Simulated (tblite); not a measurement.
Species: C6H10GeS2.
Bonds: C1–C2, C2–C3 (aromatic), C3–C4 (aromatic), C4–S5 (aromatic), S5–C6 (aromatic), C6–C7, C7–S8, S8–Ge9, C2–C6 (aromatic). Hydrogens: H10, H11, H12 on C1; H13 on C3; H14 on C4; H15, H16 on C7; H17, H18, H19 on Ge9.

Computed with GFN2-xTB (tblite), gas phase: L-BFGS steps from a force-field or distance-geometry start until the largest atomic force falls under 0.01 eV/Å.

Geometry at step 6:
```
atom  x, y, z in Å
C1     -1.8112   -1.2443   -0.8765
C2     -1.3516   -0.0830   -0.0726
C3     -2.0626    1.1355   -0.0262
C4     -1.4910    2.0643    0.7687
S5     -0.0405    1.4957    1.4945
C6     -0.2256   -0.0448    0.7032
C7      0.7231   -1.1616    0.8408
S8      1.8224   -1.3863   -0.6673
Ge9     3.1399    0.3806   -0.8949
H10    -2.8695   -1.1350   -1.1094
H11    -1.2502   -1.3104   -1.8079
H12    -1.6596   -2.1763   -0.3354
H13    -2.9736    1.2969   -0.5589
H14    -1.8503    3.0526    0.9628
H15     0.1800   -2.1101    0.8451
H16     1.3487   -1.1226    1.7292
H17     3.1628    0.7304   -2.3465
H18     2.6376    1.5565   -0.1277
H19     4.5614    0.0712   -0.5134
```

**Question.** What forces act on the atoms?

**Answer.** 
```csv
atom,Fx (eV/Å),Fy (eV/Å),Fz (eV/Å)
C1,-0.050,-0.145,-0.070
C2,-0.009,0.123,0.064
C3,-0.043,-0.041,0.007
C4,0.074,0.165,0.093
S5,0.052,-0.139,-0.078
C6,0.056,-0.194,-0.079
C7,0.174,-0.041,-0.020
S8,-0.039,0.015,0.061
Ge9,-0.135,-0.162,0.071
H10,0.072,-0.037,-0.020
H11,0.013,-0.003,-0.019
H12,-0.034,-0.031,-0.016
H13,-0.243,0.069,-0.150
H14,0.089,0.111,0.105
H15,0.075,0.038,-0.006
H16,0.063,0.214,-0.056
H17,-0.049,0.000,-0.093
H18,-0.010,0.052,0.102
H19,-0.055,0.007,0.103
```

The largest, 0.29 eV/Å, acts on H13; the rms over all components is 0.092 eV/Å. The forces sum to zero within rounding, as they must for an isolated molecule in no field.

**Question.** Give the force on H13 in Eh/bohr and in nN.

**Answer.** 0.294 eV/Å ÷ 51.422 = 0.00571 Eh/bohr, and 0.294 eV/Å × 1.602 = 0.47 nN.

**Question.** How far is this geometry from the end of the optimisation?

**Answer.** 0.183 eV above it, and 0.641 Å rms away after alignment. The bonds farthest from their final lengths, with half the difference of the two atoms' forces along the bond (positive lengthens):

```
   bond  now (Å)  final (Å)  force along bond (eV/Å)
  C7–S8    1.880      1.856                    -0.10
 S8–Ge9    2.216      2.200                    -0.10
Ge9–H18    1.491      1.503                    +0.07
 C3–H13    1.068      1.076                    +0.13
  C1–C2    1.485      1.493                    +0.15
  C2–C3    1.412      1.418                    -0.06
```

The angle farthest from its final value is C7–S8–Ge9, 109.6° against 99.9°.

Of the 3 listed bonds off by 0.010 Å or more, this force points towards the final length in 3.

The cost below is that of the whole relaxation. Time: 1.8 s wall. Hardware: an Arm Neoverse V1 with one thread, no GPU (shared host).
